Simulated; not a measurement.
Species: Np18+. Configuration: [Xe] 4f14 5d7.

Calculated with a radial shooting solver on a logarithmic mesh with Libxc functionals: scalar-relativistic Kohn-Sham, LDA (Slater exchange, VWN5 correlation), spin-polarised, spherical densities, finite nucleus; open shells are filled with parallel spins first (spin-orbit coupling, left out, can overturn this in heavy ions); Fermi nuclear charge, rms radius 5.7436 fm.

Energy parts (hartree):
part                       energy
total                 -28630.6997
kinetic                33783.0497
electron-nucleus      -71584.9269
Hartree                 9624.1964
exchange-correlation    -453.0188

Orbitals (lengths in bohr, moments of r in powers of bohr; r(90%) holds 90 % of the orbital's charge):
[
 {"orbital": "1s up", "occ.": "1", "eigenvalue (hartree)": "-4384.288", "<1/r>": "124.9", "r(90%)": "0.0249"},
 {"orbital": "1s down", "occ.": "1", "eigenvalue (hartree)": "-4384.287", "<1/r>": "124.9", "r(90%)": "0.0249"},
 {"orbital": "2s up", "occ.": "1", "eigenvalue (hartree)": "-834.2124", "<1/r>": "29.45", "r(90%)": "0.0882"},
 {"orbital": "2s down", "occ.": "1", "eigenvalue (hartree)": "-834.1851", "<1/r>": "29.45", "r(90%)": "0.0882"},
 {"orbital": "2p up", "occ.": "3", "eigenvalue (hartree)": "-693.5730", "<1/r>": "24.48", "r(90%)": "0.0862"},
 {"orbital": "2p down", "occ.": "3", "eigenvalue (hartree)": "-693.5489", "<1/r>": "24.48", "r(90%)": "0.0862"},
 {"orbital": "3s up", "occ.": "1", "eigenvalue (hartree)": "-221.2887", "<1/r>": "10.85", "r(90%)": "0.214"},
 {"orbital": "3s down", "occ.": "1", "eigenvalue (hartree)": "-221.2734", "<1/r>": "10.85", "r(90%)": "0.214"},
 {"orbital": "3p up", "occ.": "3", "eigenvalue (hartree)": "-182.3261", "<1/r>": "9.458", "r(90%)": "0.224"},
 {"orbital": "3p down", "occ.": "3", "eigenvalue (hartree)": "-182.3099", "<1/r>": "9.458", "r(90%)": "0.224"},
 {"orbital": "3d up", "occ.": "5", "eigenvalue (hartree)": "-148.9283", "<1/r>": "8.767", "r(90%)": "0.211"},
 {"orbital": "3d down", "occ.": "5", "eigenvalue (hartree)": "-148.9063", "<1/r>": "8.766", "r(90%)": "0.211"},
 {"orbital": "4s up", "occ.": "1", "eigenvalue (hartree)": "-66.40437", "<1/r>": "4.751", "r(90%)": "0.450"},
 {"orbital": "4s down", "occ.": "1", "eigenvalue (hartree)": "-66.37720", "<1/r>": "4.751", "r(90%)": "0.449"},
 {"orbital": "4p up", "occ.": "3", "eigenvalue (hartree)": "-53.64075", "<1/r>": "4.173", "r(90%)": "0.489"},
 {"orbital": "4p down", "occ.": "3", "eigenvalue (hartree)": "-53.61339", "<1/r>": "4.173", "r(90%)": "0.489"},
 {"orbital": "4d up", "occ.": "5", "eigenvalue (hartree)": "-40.95965", "<1/r>": "3.774", "r(90%)": "0.518"},
 {"orbital": "4d down", "occ.": "5", "eigenvalue (hartree)": "-40.92800", "<1/r>": "3.775", "r(90%)": "0.518"},
 {"orbital": "4f up", "occ.": "7", "eigenvalue (hartree)": "-27.60088", "<1/r>": "3.440", "r(90%)": "0.532"},
 {"orbital": "4f down", "occ.": "7", "eigenvalue (hartree)": "-27.56760", "<1/r>": "3.442", "r(90%)": "0.531"},
 {"orbital": "5s up", "occ.": "1", "eigenvalue (hartree)": "-24.48193", "<1/r>": "2.204", "r(90%)": "0.896"},
 {"orbital": "5s down", "occ.": "1", "eigenvalue (hartree)": "-24.36773", "<1/r>": "2.209", "r(90%)": "0.896"},
 {"orbital": "5p up", "occ.": "3", "eigenvalue (hartree)": "-20.31432", "<1/r>": "1.933", "r(90%)": "0.997"},
 {"orbital": "5p down", "occ.": "3", "eigenvalue (hartree)": "-20.18776", "<1/r>": "1.936", "r(90%)": "0.997"},
 {"orbital": "5d up", "occ.": "5", "eigenvalue (hartree)": "-15.86590", "<1/r>": "1.681", "r(90%)": "1.13"},
 {"orbital": "5d down", "occ.": "2", "eigenvalue (hartree)": "-15.73592", "<1/r>": "1.682", "r(90%)": "1.13"}
]

The highest occupied level is 5d down at -428.20 eV. Summed over all electrons, <r^2> = 13.98 bohr^2, which gives a Langevin (diamagnetic) susceptibility term of -11.1 x 10^-6 cm^3/mol. The spin density at the nucleus is -55.85 e/bohr^3 (1s -3.19, 2s -12.85, 3s -0.12, 4s 6.51, 5s -46.20). For comparison, the ionisation energy in NIST's Atomic Spectra Database is 438 eV (theoretical). In exact Kohn-Sham theory the highest level is minus the ionisation energy; the functional's error, spin-orbit coupling or QED terms that a run lacks, the filling of open shells and the uncertainty of a tabulated value can all part the two. The density falls to 0.001 e/bohr^3 at r = 1.84 bohr.

Cost: the calculation behind this took 0.28 s (wall time) on one thread (processor not recorded).
